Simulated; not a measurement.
Q: The mean radii <r> (bohr) of the occupied orbitals of an atom or ion are listed with their occupations. All-electron calculation, scalar-relativistic Kohn-Sham, LDA (Slater exchange, Perdew-Wang correlation), spin-unpolarised, spherical densities, finite nucleus; Fermi nuclear charge, rms radius of each element as measured or else 0.836 A^(1/3) + 0.57 fm. Program: a radial shooting solver on a logarithmic mesh with Libxc functionals.

orbital  occ.      <r>
1s          2  0.01434
2s          2  0.06025
2p          6  0.05564
3s          2   0.1554
3p          6   0.1588
3d         10   0.1443
4s          2   0.3380
4p          6   0.3628
4d         10   0.3775
4f         14   0.3788
5s          2   0.7139
5p          6   0.8045
5d         10   0.9611
6s          2    1.597
6p          6    1.975
7s          2    4.306
6d          1    3.536

Name the element and its charge.

A: Z = 89, actinium, charge 0: Ac in [Rn] 6d1 7s2. The 1s radius gives Z: for a bare nucleus <r> = (2 gamma + 1)/(2Z) with gamma = sqrt(1 - (Z/c)^2), 0.01416 bohr for Z = 89, and screening makes it slightly larger (0.01434 here). The occupations add up to 89, and the charge is Z minus that.

Cost: the run behind this took 0.88 s (wall time) on one thread (processor not recorded).
